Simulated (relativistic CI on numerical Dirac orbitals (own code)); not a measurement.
## Hyperfine structure of Ac XXIV, mass number 227

Computed by Dirac-Coulomb-Breit CI, KLI orbitals optimised for each configuration, a model potential for QED, unscaled Slater integrals (own radial code, finite nucleus).

Configuration list (outside the closed core [Kr] 4d10): 4f14 5s2 5p4, 4f14 5s 5p5, 4f14 5s2 5p3 5d, 4f14 5p6, 4f14 5s 5p4 5d, 4f14 5s2 5p3 5f, 4f13 5s2 5p5, 4f14 5s 5p4 5f, 4f14 5s2 5p3 5g, 4f14 5p5 5d, 4f14 5s2 5p3 6s. Double excitations out of closed p, d and f shells are left out; levels of such configurations are missing from the list, as are those of other unlisted configurations, and high levels can miss mixing partners.

Nuclear spin I = 3/2, μ = 1.1 μN, Q = 1.74 b (tables of Stone and Pyykkö). The electronic factors are computed for point nuclear moments, without core polarisation or the Bohr-Weisskopf and QED corrections.

```
            Level  E (cm⁻¹)  A (GHz)  B (GHz)
4f14 5s2 5p4 3P_2         0    18.64     13.1
4f14 5s2 5p4 3P_1    413391   -35.85    -46.7
4f14 5s2 5p4 1D_2    435219    73.89     -106
4f14 5s 5p5 3P°_2    938005    139.7    -84.2
```

Levels with J = 0, under 50 % of one LS term, or S terms without an open s electron are left out. Small factors come from cancelling terms and can be off by tens of per cent or more.

At this charge energies of transitions that change n are usually good to better than 1 %, and those within a shell (Δn = 0) to a few per cent.

Give the hyperfine levels of 4f14 5s2 5p4 3P_1 relative to its centre of gravity.

With K = F(F + 1) − I(I + 1) − J(J + 1), E = AK/2 + B[¾K(K + 1) − I(I + 1)J(J + 1)]/[2I(2I − 1)J(2J − 1)]: F = 1/2: 31.22, F = 3/2: 82.57, F = 5/2: -65.46 GHz.

LS names give the leading component of a level, which can be under half, so a name can repeat, a term be missing and a line seem to break the LS rules.

The calculation behind this needed 1.3 s of wall time on one thread of Intel Xeon Platinum 8375C (Ice Lake). The host was shared, so the time is rough.
